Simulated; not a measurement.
Consider the ligand exchange at the Sn–Cl bond: `[CH3][Sn]([CH3])([CH3])[Cl]` + `CCNCC` → `CC[N](CC)[Sn]([CH3])([CH3])[CH3]` + HCl.

Computed with an electronic-structure code on PBE0-D4/def2-TZVP structures; ΔE is electronic, products minus reactants. CBS: MP2 limit from def2 TZ/QZ plus the TZ coupled-cluster correction, frozen cores. This one scheme is used for every species. Functionals use def2-TZVPP. B3LYP here is the variant with VWN-RPA as its local correlation; programs differ in this. def2 core potentials past Kr. For Sn outer-core shells are correlated without core-valence functions, which leaves a few kJ/mol of doubt a bond. One conformer a species, not always the lowest.

```json
{"level": "PBE-D4", "ΔE (kJ/mol)": "122.6", "difference from CCSD(T)/CBS": "7.9"}
{"level": "r2SCAN-D4", "ΔE (kJ/mol)": "130.3", "difference from CCSD(T)/CBS": "15.6"}
{"level": "B3LYP-D4", "ΔE (kJ/mol)": "125.8", "difference from CCSD(T)/CBS": "11.1"}
{"level": "r2SCAN", "ΔE (kJ/mol)": "136.5", "difference from CCSD(T)/CBS": "21.8"}
{"level": "PBE0", "ΔE (kJ/mol)": "144.2", "difference from CCSD(T)/CBS": "29.5"}
{"level": "B3LYP", "ΔE (kJ/mol)": "151.4", "difference from CCSD(T)/CBS": "36.7"}
{"level": "HF/def2-TZVPP", "ΔE (kJ/mol)": "173.0", "difference from CCSD(T)/CBS": "58.3"}
{"level": "MP2/def2-TZVPP", "ΔE (kJ/mol)": "109.3", "difference from CCSD(T)/CBS": "-5.4"}
{"level": "SCS-MP2/def2-TZVPP", "ΔE (kJ/mol)": "117.6", "difference from CCSD(T)/CBS": "2.9"}
{"level": "CCSD/def2-TZVPP", "ΔE (kJ/mol)": "120.0", "difference from CCSD(T)/CBS": "5.3"}
{"level": "CCSD(T)/def2-TZVPP", "ΔE (kJ/mol)": "111.6", "difference from CCSD(T)/CBS": "-3.1"}
{"level": "HF/def2-QZVPP", "ΔE (kJ/mol)": "173.3", "difference from CCSD(T)/CBS": "58.6"}
{"level": "MP2/def2-QZVPP", "ΔE (kJ/mol)": "111.2", "difference from CCSD(T)/CBS": "-3.5"}
{"level": "HF/CBS(def2)", "ΔE (kJ/mol)": "173.4", "difference from CCSD(T)/CBS": "58.7"}
{"level": "MP2/CBS(def2)", "ΔE (kJ/mol)": "112.4", "difference from CCSD(T)/CBS": "-2.3"}
{"level": "CCSD/CBS(def2)", "ΔE (kJ/mol)": "123.1", "difference from CCSD(T)/CBS": "8.4"}
{"level": "CCSD(T)/CBS", "ΔE (kJ/mol)": "114.7", "difference from CCSD(T)/CBS": "0"}
```

Largest T1 diagnostic among the species: 0.011.

The D4 term adds −25.6 kJ/mol with B3LYP and −15.6 kJ/mol with PBE0; it sums over pairs of atoms, weighted by their polarisabilities, and B3LYP, whose exchange is more repulsive, gets the larger term. In def2-TZVPP, CCSD(T) changes the Hartree–Fock value by −61.4 kJ/mol (the triples alone add −8.4 kJ/mol) and MP2 changes it by −63.6 kJ/mol. From PBE to PBE0 (25 % exact exchange), in def2-TZVPP and without D4, ΔE moves by +4.7 kJ/mol.

CCSD(T)/CBS has its own doubt, a few kJ/mol and more with outer-core shells, so smaller differences from it don't rank the levels.

Wall times of runs on species here (2 to 28 atoms): CCSD(T)/def2-QZVPP single point, 0.95 s on 2 threads; PBE-D4/def2-TZVPP single point (4 runs), 0.25 to 11 s each on 2 to 6 threads, plus one NVIDIA H100 GPU for 2 of the runs; B3LYP-D4/def2-TZVPP single point (4 runs), 0.25 to 12 s each on 2 to 6 threads, plus one NVIDIA H100 GPU for 2 of the runs; PBE0-D4/def2-TZVP relaxation (4 runs), 0.65 to 98 s each on 2 to 6 threads, plus one NVIDIA H100 GPU for 2 of the runs; MP2/def2-QZVPP single point (3 runs), 13 to 78 s each on 2 to 6 threads, plus one NVIDIA H100 GPU for 2 of the runs; CCSD(T)/def2-TZVPP single point (4 runs), 0.25 s to 18 min each on 2 to 6 threads, plus one NVIDIA H100 GPU for 2 of the runs. They ran on AMD EPYC 7R13 or Arm Neoverse V2 (where recorded). Some hosts and some GPUs were shared with other jobs. The program was a development build.
